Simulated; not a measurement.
Question: Coulomb parameter of the 5d shell of the platinum ion Pt2+ in the model configuration [Xe] 4f14 5d6.5 6p1.5, as a second difference U = [E(n + 1) + E(n - 1) - 2 E(n)] / (1)^2 with all orbitals relaxed. "Bare": the charge of the atom changes with n. "Screened": the 6p shell takes up the change at fixed total charge, which measures U(5d,5d) + U(6p,6p) - 2 U(5d,6p). Calculated with a radial shooting solver on a logarithmic mesh with Libxc functionals: Dirac Kohn-Sham, BLYP, spin-unpolarised, spherical densities, finite nucleus; open shells are shared between the two j in proportion to 2j + 1; Fermi nuclear charge, rms radius 5.427 fm. Estimate both.

Answer: U(bare) = 12.531 eV, U(screened by 6p) = 2.451 eV.

Timing: 5 timed runs behind this needed 0.16 to 0.17 s of wall time each (median 0.17 s), on one thread (processor not recorded).
